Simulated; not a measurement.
Ideal-gas functions of C₃H₃ClZn, SMILES `CC#[C][Zn][Cl]` at 600 K and 1 bar, from a frequency run at PBE0-D4/def2-TZVP.

Molar mass 139.9 g/mol, point group C3v (symmetry number 3), electronic degeneracy 1, moments of inertia 3.154, 606.471, 606.471 u Å². Harmonic wavenumbers (cm⁻¹, unscaled): 63, 63, 189, 189, 345, 402, 402, 498, 1042, 1042, 1048, 1400, 1464, 1464, 2280, 3049, 3121, 3121.

Use S(trans) = R[1.5 ln M + 2.5 ln T − 1.1517]; rotational temperatures θ = 24.2544 K / I; S(rot) = R[ln(√π/σ · √(T³/θAθBθC)) + 1.5]; for each mode x = 1.438777 ν̃/T, S = R[x/(eˣ − 1) − ln(1 − e⁻ˣ)] and H = RT x/(eˣ − 1); 1 cm⁻¹ = 0.0119627 kJ/mol; R = 8.31446 J/(mol·K).

By hand: the entropy, in J/(mol·K).

Translation 185.0. Rotation: θ = 7.69, 0.04, 0.04 K, giving 106.2. Vibration, mode by mode: 24.04, 24.04, 14.97, 14.97, 10.12, 8.93, 8.93, 7.32, 2.57, 2.57, 2.54, 1.30, 1.15, 1.15, 0.23, 0.05, 0.04, 0.04, in all 125.0. Electronic 0.0. Sum 416.2 J/(mol·K).

By hand: H − E and G − E in kJ/mol, counted from the electronic energy.

Zero-point energy ½ × 21182 × 0.0119627 = 126.7; thermal vibration 34.1; translation, rotation and pV give 4 RT = 20.0. H − E = 180.8 kJ/mol, and G − E = 180.8 − 600 × 416.2/1000 = -68.9 kJ/mol.

Vibration gives 30 % of the entropy, 48.1 J/(mol·K) of it from the modes under 150 cm⁻¹: soft modes count most, and the harmonic formula is weakest for them.

Wall-clock times of runs on this molecule (8 atoms): PBE0-D4/def2-TZVP relaxation, 24 s; PBE0-D4/def2-TZVP vibrational analysis, 1.9 min. They ran on 4 threads of Arm Neoverse V2. The hosts were shared with other jobs. The program was a development build.
